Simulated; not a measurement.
Reaction (substitution at a C–C bond): `O=Cc1cccs1` + CH₃SH → `CSC=O` + `c1ccsc1`

Isolated molecules relaxed with PBE0-D4/def2-TZVP; ΔE leaves out vibrations. CCSD(T)/CBS is the MP2 limit (def2-TZVPP, def2-QZVPP) plus CCSD(T) − MP2 in def2-TZVPP, frozen cores. This one scheme is used for every species. Functionals use def2-TZVPP. B3LYP here is the variant with VWN-RPA as its local correlation; programs differ in this. HSE06 is defined as in plane-wave codes. One conformer a species, not always the lowest.

Question: Is it downhill or uphill in electronic energy at CCSD(T)/CBS, and by how much? (Best estimate.)

Answer: Computed: Downhill: ΔE = -11.6 kJ/mol.

Question: What do these levels give: B3LYP-D4, HSE06-D4, PBE-QIDH, BLYP, r2SCAN, PBE0, r2SCAN0, BHLYP, CCSD/def2-SVP, CCSD(T)/def2-SVP, SCS-MP2/def2-TZVPP, SCS-MP2/def2-QZVPP? (Estimate.)

Answer: Computed: B3LYP-D4 -9.4, HSE06-D4 -11.7, PBE-QIDH -10.2, BLYP -15.4, r2SCAN -17.0, PBE0 -13.2, r2SCAN0 -13.2, BHLYP -6.4, CCSD/def2-SVP 1.3, CCSD(T)/def2-SVP -0.1, SCS-MP2/def2-TZVPP -6.0, SCS-MP2/def2-QZVPP -8.0 kJ/mol.

Largest T1 diagnostic among the species: 0.016.

From PBE to PBE0 (25 % exact exchange), in def2-TZVPP and without D4, ΔE moves by +5.2 kJ/mol. Leaving LDA and LC-ωPBE aside and taking each functional with its dispersion term where it has one, the values, not all of them listed here, spread over 12.4 kJ/mol, from PBE-D4 to BHLYP-D4.

Wall times of runs on species here (6 to 11 atoms): PBE-D4/def2-TZVPP single point (4 runs), 0.4 to 2.3 s each; PBE0-D4/def2-TZVPP single point (4 runs), 0.35 to 2.7 s each; MP2/def2-QZVPP single point (3 runs), 14 to 17 s each; PBE0-D4/def2-TZVP vibrational analysis (4 runs), 7.5 s to 1.9 min each. They ran on 2 to 4 threads of various AMD EPYC, Arm Neoverse and Intel Xeon processors. The hosts were shared, so the times are rough. The program was a development build.
